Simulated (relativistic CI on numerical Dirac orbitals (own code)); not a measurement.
## Sensitivity of the levels of Lr LXXVIII to α and to the nuclear radius

Calculated at this level of theory: Dirac-Coulomb-Breit CI, KLI orbitals optimised for each configuration, derivatives by finite differences, unscaled Slater integrals, QED left out (own radial code, finite nucleus).

CI space (outside the closed core [Ne]): 3s²3p⁶3d⁸, 3s²3p⁵3d⁹, 3s²3p⁴3d¹⁰, 3s3p⁶3d⁹, 3p⁶3d¹⁰, 3s3p⁵3d¹⁰, 3s²3p⁶3d⁷4s, 3s²3p⁶3d⁷4p. Levels of other configurations are missing.

With x = (α/α₀)² − 1 an excitation energy changes as ω = ω₀ + qx; K = 2q/ω₀ is the relative enhancement. Terms are leading LS components, so labels can repeat. The field-shift factor is F = δν/δ⟨r²⟩ for the transition from the lowest level.

Lowest level 3s²3p⁶3d⁸ ³F4.

| Level | ω₀ (cm⁻¹) | q (cm⁻¹) | K | F (GHz/fm²) |
| --- | --- | --- | --- | --- |
| 3s²3p⁶3d⁸ ¹D2 | 117843 | 17630 | 0.299 | 1.99 |
| 3s²3p⁶3d⁸ ¹S0 | 386206 | 50620 | 0.262 | 14.3 |
| 3s²3p⁶3d⁸ ³F3 | 2591872 | 2.733e+06 | 2.11 | 394 |
| 3s²3p⁶3d⁸ ³P2 | 2714233 | 2.741e+06 | 2.02 | 396 |
| 3s²3p⁶3d⁸ ¹G4 | 2760645 | 2.713e+06 | 1.97 | 398 |
| 3s²3p⁶3d⁸ ³P1 | 2790247 | 2.765e+06 | 1.98 | 400 |
| 3s²3p⁶3d⁸ ³F2 | 5272688 | 5.471e+06 | 2.08 | 788 |
| 3s²3p⁶3d⁸ ³P0 | 5583645 | 5.504e+06 | 1.97 | 799 |
| 3s²3p⁵3d⁹ ³F°4 | 7226973 | 3.173e+06 | 0.878 | 761 |
| 3s²3p⁵3d⁹ ¹D°2 | 7357849 | 3.195e+06 | 0.869 | 761 |
| 3s²3p⁵3d⁹ ³D°3 | 7558494 | 3.209e+06 | 0.849 | 774 |
| 3s²3p⁵3d⁹ ¹P°1 | 7698329 | 3.23e+06 | 0.839 | 734 |
| 3s²3p⁵3d⁹ ³D°2 | 10007369 | 5.917e+06 | 1.18 | 1160 |

At this charge energies of transitions that change n are usually good to better than 1 %, and those within a shell (Δn = 0) to a few per cent.
